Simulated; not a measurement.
I I, 53 electrons, occupied as [Kr] 4d9.75 5s2 5p5 4f0.25 (fractional occupations, a model configuration). Calculated with a radial shooting solver on a logarithmic mesh with Libxc functionals: Dirac Kohn-Sham, LDA (Slater exchange, Perdew-Zunger correlation), spin-unpolarised, spherical densities, finite nucleus; open shells fill j = l - 1/2 first; Fermi nuclear charge, rms radius 4.75 fm.

X-ray form factor f0, the Fourier transform of the density (f0(0) = 53):

| sin(theta)/lambda (1/angstrom) | f0 (electrons) |
|---|---|
| 0.05 | 51.714 |
| 0.1 | 49.049 |
| 0.15 | 45.672 |
| 0.2 | 42.312 |
| 0.25 | 39.278 |
| 0.3 | 36.597 |
| 0.4 | 32.007 |
| 0.5 | 28.126 |
| 0.6 | 24.879 |
| 0.8 | 20.225 |
| 1 | 17.287 |
| 1.25 | 14.548 |
| 1.5 | 12.105 |
| 2 | 8.246 |

Cost: the calculation behind this took 0.22 s on one thread (processor not recorded).
